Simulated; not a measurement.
Calculated with an electronic-structure code (gas phase, PBE0-D4/def2-TZVP geometries, no zero-point term in ΔE). CBS: MP2 limit from def2 TZ/QZ plus the TZ coupled-cluster correction, frozen cores. Functionals use def2-TZVPP. One conformer a species, not always the lowest.

Consider the isomerisation: `C[SiH2]C(C)S` → `CCS[SiH2]C`.

Problem. Is it downhill or uphill in electronic energy at CCSD(T)/CBS, and by how much? (An estimate is asked.)

Solution. The calculation gave: Downhill: ΔE = -15.6 kcal/mol.

Problem. What do these levels give: PBE-D4, r2SCAN-D4, PBE0-D4, ωB97X-V, ωB97M-V, B2PLYP, PBE, r2SCAN, SCS-MP2/def2-TZVPP, CCSD/def2-TZVPP, HF/def2-QZVPP, MP2/CBS(def2)? (Estimate.)

Solution. The calculation gave: PBE-D4 -16.0, r2SCAN-D4 -16.5, PBE0-D4 -16.3, ωB97X-V -15.7, ωB97M-V -15.3, B2PLYP -16.4, PBE -16.7, r2SCAN -16.7, SCS-MP2/def2-TZVPP -15.5, CCSD/def2-TZVPP -15.2, HF/def2-QZVPP -17.8, MP2/CBS(def2) -16.1 kcal/mol.

Largest T1 diagnostic among the species: 0.010.

In def2-TZVPP, CCSD(T) changes the Hartree–Fock value by +2.7 kcal/mol (the triples alone add +0.2 kcal/mol) and MP2 changes it by +2.3 kcal/mol. The D4 term adds +1.0 kcal/mol with B3LYP and +0.6 kcal/mol with PBE0; it sums over pairs of atoms, weighted by their polarisabilities, and B3LYP, whose exchange is more repulsive, gets the larger term.

B3LYP here is the variant with VWN-RPA as its local correlation; programs differ in this.

Wall-clock times of runs on species here (15 atoms): PBE0-D4/def2-TZVPP single point (2 runs), 2.1 to 2.9 s each; r2SCAN-D4/def2-TZVPP single point (2 runs), 2.9 to 3.2 s each; MP2/def2-QZVPP single point (2 runs), 4.4 to 6 s each; PBE0-D4/def2-TZVP relaxation (2 runs), 12 to 26 s each. They ran on one NVIDIA H100 GPU, with 2 threads of AMD EPYC 7R13. The hosts and some GPUs were shared with other jobs. The program was a development build.
